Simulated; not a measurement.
Rf3+, configuration [Rn] 5f14 7s1.

Method: non-relativistic Kohn-Sham, LDA (Slater exchange, Perdew-Wang correlation), spin-polarised, spherical densities, point nucleus; open shells are filled with parallel spins first (spin-orbit coupling, left out, can overturn this in heavy ions); relativity is left out, which matters for an element this heavy; computed with a radial shooting solver on a logarithmic mesh with Libxc functionals.

Energy parts (eV):
| part | energy |
|---|---|
| total | -934122.66 |
| kinetic | 933897.72 |
| electron-nucleus | -2214235.52 |
| Hartree | 360381.94 |
| exchange-correlation | -14166.81 |

Orbitals (lengths in bohr, moments of r in powers of bohr; <r^-3> diverges for s and p1/2; r(max) is where P^2 peaks):
orbital  occ.  eigenvalue (eV)    r(max)  <r^-3>   <1/r>
1s up       1        -129545.3  0.009655       -   103.4
1s down     1        -129545.3  0.009655       -   103.4
2s up       1        -23056.01   0.05206       -   24.65
2s down     1        -23056.01   0.05206       -   24.65
2p up       3        -22405.09   0.04021   41250   24.71
2p down     3        -22405.08   0.04021   41250   24.71
3s up       1        -6064.771    0.1396       -   9.813
3s down     1        -6064.765    0.1396       -   9.813
3p up       3        -5736.309    0.1305    9588   9.788
3p down     3        -5736.303    0.1305    9588   9.788
3d up       5        -5120.441    0.1011    1769   9.756
3d down     5        -5120.435    0.1011    1769   9.756
4s up       1        -1646.326    0.2998       -   4.553
4s down     1        -1646.316    0.2998       -   4.553
4p up       3        -1487.905    0.2955    2628   4.486
4p down     3        -1487.894    0.2955    2628   4.486
4d up       5        -1190.116    0.2814   453.1   4.355
4d down     5        -1190.106    0.2814   453.1   4.355
4f up       7        -771.8651    0.2329   124.7   4.161
4f down     7        -771.8558    0.2329   124.7   4.161
5s up       1        -387.8870    0.5965       -   2.197
5s down     1        -387.8679    0.5965       -   2.197
5p up       3        -321.6350    0.6088   696.1   2.110
5p down     3        -321.6145    0.6088   696.2   2.111
5d up       5        -202.8271    0.6372   103.8   1.917
5d down     5        -202.8023    0.6372   103.8   1.917
6s up       1         -77.0271     1.265       -  0.9302
6s down     1         -76.9269     1.265       -  0.9312
5f up       7         -58.3893    0.7163   18.06   1.488
5f down     7         -58.3467    0.7162   18.08   1.489
6p up       3         -57.8645     1.371   109.1  0.8338
6p down     3         -57.7134     1.370   109.7  0.8362
7s up       1         -24.4324     2.926       -  0.3999
7s down     0         -23.4592     2.909       -  0.4004

The highest occupied level is 7s up at -24.432 eV. Summed over all electrons, <r^2> = 56.36 bohr^2, which gives a Langevin (diamagnetic) susceptibility term of -44.6 x 10^-6 cm^3/mol. The spin density at the nucleus is 25.24 e/bohr^3 (1s 0.04, 2s 0.01, 3s 0.00, 4s -0.01, 5s -0.02, 6s -0.32, 7s 25.52).

The run behind this took 0.28 s (wall time) on one thread (processor not recorded).
